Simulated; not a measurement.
Reactions of BrF2HSi (`F[SiH](F)Br`).

Calculated with an electronic-structure code (gas phase, PBE0-D4/def2-TZVP geometries, no zero-point term in ΔE). CBS: MP2 limit from def2 TZ/QZ plus the TZ coupled-cluster correction, frozen cores. This one scheme is used for every species, atoms too. Double bonds are as drawn, so ΔE can hold a change between cis and trans. DFT in def2-TZVPP. Open shells (•) are unrestricted, without spin–orbit coupling. Spin–orbit coupling would lower the free atoms: clearly for Br. Bonds to Br are less sure, by a few kJ/mol each and by 10 to 20 or more in all where they break to atoms, as the def2 sets lack core-valence functions. Scalar relativity is left out up to krypton. One conformer a species, not always the lowest.

```
                                                                       reaction  r2SCAN-D4 (eV)  CCSD/CBS(def2) (eV)  B2PLYP (eV)  ωB97X-V (eV)
`F[SiH](F)Br` + `F[SiH2]N[SiH2][SiH3]` → `F[SiH2]N[SiH](F)F` + `[SiH3][SiH2]Br`           -0.29                -0.32        -0.30         -0.30
                                               `F[SiH](F)Br` → Br• + `F[SiH]F`•            4.44                 4.54         4.34          4.49
      `F[SiH](F)Br` + `CN([SiH3])[SiH2]O` → `CN([SiH2]O)[SiH](F)F` + `[SiH3]Br`           -0.29                -0.31        -0.30         -0.31
                     `F[SiH](F)Br` + `C=C[SiH2]O` → `C=C[SiH2]O[SiH](F)F` + HBr           -0.47                -0.53        -0.51         -0.50
                   `F[SiH](F)Br` + `C/C(Br)=C\F` → `F[Si](F)(Br)Br` + `C/C=C\F`           -1.47                -1.49        -1.42         -1.44
                                          `F[SiH](F)Br` + H₂ → `F[SiH2]F` + HBr            0.88                 0.78         0.75          0.78
                                               `F[SiH](F)Br` → `FBr` + `F[SiH]`            7.40                 7.29         7.09          7.16
                                                `F[SiH](F)Br` → `F[Si]Br` + H–F            3.18                 3.05         2.97          3.13
                            `F[SiH](F)Br` + `O=COCS` → `O=CO[SiH](F)Br` + `FCS`            0.61                 0.63         0.63          0.60
                          `F[SiH](F)Br` + `N[SiH3]` → `N[SiH2][SiH](F)Br` + H–F            1.61                 1.63         1.70          1.60
```

Task: Give the CCSD(T)/CBS values in the same order. (An estimate is asked.)

Result: the program gave: -0.31, 4.64, -0.30, -0.51, -1.46, 0.82, 7.26, 3.02, 0.64, 1.58 eV.

Largest T1 diagnostic: 0.015, for `F[SiH]`.

Wall times of runs on species here (2 to 14 atoms): PBE0-D4/def2-TZVPP single point (25 runs), 0.05 to 10 s each on 2 to 4 threads, plus one NVIDIA H100 GPU for 3 of the runs; wB97X-V/def2-TZVPP single point (25 runs), 0.15 to 16 s each on 2 to 4 threads, plus one NVIDIA H100 GPU for 3 of the runs; CCSD(T)/def2-TZVPP single point (25 runs), 0.1 s to 5.4 min each on 2 to 4 threads, plus one NVIDIA H100 GPU for 3 of the runs; PBE0-D4/def2-TZVP relaxation (25 runs), 0.15 s to 2.4 min each on 2 to 4 threads, plus one NVIDIA H100 GPU for 3 of the runs. They ran on various AMD EPYC and Arm Neoverse processors (where recorded). Some hosts and some GPUs were shared, so the times are rough. The program was a development build.
